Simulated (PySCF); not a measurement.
## NMR parameters of (Br2Ga-mu-PH2)3

(Br2Ga-mu-PH2)3, Br6Ga3H6P3, point group C1.

Geometry:
| atom | x (Å) | y (Å) | z (Å) |
| --- | --- | --- | --- |
| Ga1 | 2.226 | -0.275 | -0.302 |
| Br2 | 2.230 | 1.970 | 0.293 |
| Br3 | 4.182 | -1.410 | -0.699 |
| P4 | 0.766 | -0.286 | -2.182 |
| Ga5 | -1.484 | 0.469 | -1.847 |
| Br6 | -2.773 | -1.427 | -2.105 |
| Br7 | -1.870 | 2.335 | -3.139 |
| P8 | -1.629 | 1.187 | 0.427 |
| Ga9 | -0.859 | -0.047 | 2.329 |
| Br10 | -0.113 | 1.472 | 3.884 |
| Br11 | -2.459 | -1.576 | 2.961 |
| P12 | 1.034 | -1.264 | 1.503 |
| H13 | 0.721 | -1.553 | -2.814 |
| H14 | 1.386 | 0.503 | -3.179 |
| H15 | -3.001 | 1.459 | 0.646 |
| H16 | -1.077 | 2.488 | 0.502 |
| H17 | 1.968 | -1.415 | 2.555 |
| H18 | 0.696 | -2.614 | 1.243 |

GIAO calculations in PySCF on the PBE0-D3(BJ)/def2-SVP structure: isolated species, non-relativistic, equivalent atoms averaged; basis pcSseg-1 (pcSseg-2 on Ga).

**Question.** Give the isotropic shieldings (ppm) with PBE0.

**Answer.** 
```csv
atoms,environment,PBE0
Br2/Br3/Br6/Br7/Br10/Br11,bromine bonded to Ga,2536
Ga1/Ga5/Ga9,"Ga bonded to 2 Br, 2 P",1444
P4/P8/P12,"phosphorus bonded to 2 Ga, 2 H",486.9
H13/H14/H15/H16/H17/H18,hydrogen on a phosphorus bonded to 2 Ga,27.50
HOMO–LUMO gap (eV),–,5.98
```

**Question.** And the chemical shifts, against references computed in the same way?

**Answer.** 
```tsv
atoms	nucleus, reference	PBE0
Br2/Br3/Br6/Br7/Br10/Br11	⁷⁹Br, HBr	49
Ga1/Ga5/Ga9	⁷¹Ga, [Ga(H2O)6]3+	373
P4/P8/P12	³¹P, H3PO4	-176.7
H13/H14/H15/H16/H17/H18	¹H, TMS	3.77
```

Relativistic effects, spin–orbit coupling among them, are left out; they matter for Br, Ga and for the light atoms bonded to it. The averaged Br atoms aren't alike in the static structure (σ from 2501 to 2564 ppm); the average presumes fast exchange among these sites. Experimental scales use liquid or dissolved standards, which lie at an offset from isolated H3PO4.

Run time: the PBE0/pcSseg-1 Ga:pcSseg-2 NMR shielding run behind this (18 atoms in its input) took 4.7 min of wall time on 2 threads of AMD EPYC 9R45, with a peak memory of 8 GiB. The host was shared with other jobs.
